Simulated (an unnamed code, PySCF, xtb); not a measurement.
Gas-phase reaction R1 + R2 → P1, each structure at its B3LYP-D3(BJ)/def2-TZVP stationary point, reached from a drawn start (curvature not checked).
P1, ClH9O4 (SMILES O.O.O.[Cl-].[OH3+]) (charge 0, multiplicity 1):
| atom | x (Å) | y (Å) | z (Å) |
|---|---|---|---|
| O | 0.0192 | -0.0137 | -1.4487 |
| H | 0.9683 | -0.0371 | -1.0331 |
| H | -0.4209 | 0.7980 | -0.9970 |
| H | -0.4562 | -0.8303 | -1.0359 |
| O | 2.1456 | -0.1312 | -0.0818 |
| H | 1.6641 | -0.1495 | 0.7894 |
| H | 2.7881 | 0.5844 | -0.0315 |
| O | -0.8419 | 1.8655 | 0.0267 |
| H | -0.6284 | 1.3793 | 0.8717 |
| H | -1.7339 | 2.2165 | 0.1120 |
| O | -0.9638 | -1.9037 | -0.0759 |
| H | -0.7176 | -1.4902 | 0.7965 |
| H | -1.8811 | -2.1876 | -0.0139 |
| Cl | 0.0588 | -0.1006 | 2.1218 |
R1, ClH7O3 (SMILES Cl.O.O.O) (charge 0, multiplicity 1):
```xyz
11

Cl     2.51576     0.11285     0.09091
H      1.48111     1.01226     0.07326
O      0.24811     1.91461     0.06477
H     -0.53972     1.30901     0.09452
H      0.17394     2.43390    -0.74323
O     -1.68001     0.07087     0.10381
H     -1.14637    -0.75608     0.05891
H     -2.24782    -0.01148     0.87628
O      0.08672    -1.99795     0.02497
H      0.93519    -1.52364     0.10393
H      0.17309    -2.56455    -0.74852
```
R2, H2O (SMILES O) (charge 0, multiplicity 1):
```xyz
3

O      0.000     0.000     0.390
H      0.000     0.765    -0.195
H      0.000    -0.765    -0.195
```

```csv
level,reaction energy (kcal/mol),"minus MP2/CBS(aug-cc-pV(T+d)Z, aug-cc-pV(Q+d)Z) + ΔCCSD(T)/aug-cc-pV(D+d)Z"
GFN1-xTB,-8.98,2.22
GFN2-xTB,-8.19,3.01
HF/aug-cc-pV(T+d)Z,-2.79,8.41
PBE/def2-TZVPPD,-13.10,-1.90
BLYP-D3(BJ)/def2-TZVPPD,-12.56,-1.36
revPBE-D3(BJ)/def2-TZVPPD,-11.71,-0.51
r2SCAN/def2-TZVPPD,-14.67,-3.47
r2SCAN-D4/def2-TZVPPD,-15.14,-3.94
B3LYP-D3(BJ)/def2-TZVPPD,-13.09,-1.89
B3LYP-D4/def2-TZVPPD,-12.46,-1.26
PBE0/def2-TZVPPD,-12.71,-1.51
M06-2X/def2-TZVPPD,-15.21,-4.00
CAM-B3LYP-D4/def2-TZVPPD,-13.84,-2.64
wB97M-V/def2-TZVPPD,-12.39,-1.19
MP2/aug-cc-pV(D+d)Z,-11.46,-0.26
MP2/aug-cc-pV(Q+d)Z,-12.43,-1.23
"MP2/CBS(aug-cc-pV(T+d)Z, aug-cc-pV(Q+d)Z)",-12.71,-1.51
SCS-MP2/aug-cc-pV(T+d)Z,-9.36,1.85
CCSD/aug-cc-pV(D+d)Z,-8.54,2.66
"MP2/CBS(aug-cc-pV(T+d)Z, aug-cc-pV(Q+d)Z) + ΔCCSD(T)/aug-cc-pV(D+d)Z",-11.20,0.00
```

 The comparison column counts from a level with limits of its own.

P less R. No zero-point or thermal terms. One arrangement of each flexible species, with no search for the lowest. No counterpoise correction.

Frozen-core correlation throughout. CBS: X⁻³ extrapolation of the correlation energy, Hartree–Fock from the larger set.

The values were computed with the unnamed code (Gaussian orbitals); PySCF for M06-2X and the D3/D4 terms; xtb for the GFN methods. No computed number here is a measurement.

The unnamed code is a first-principles code.
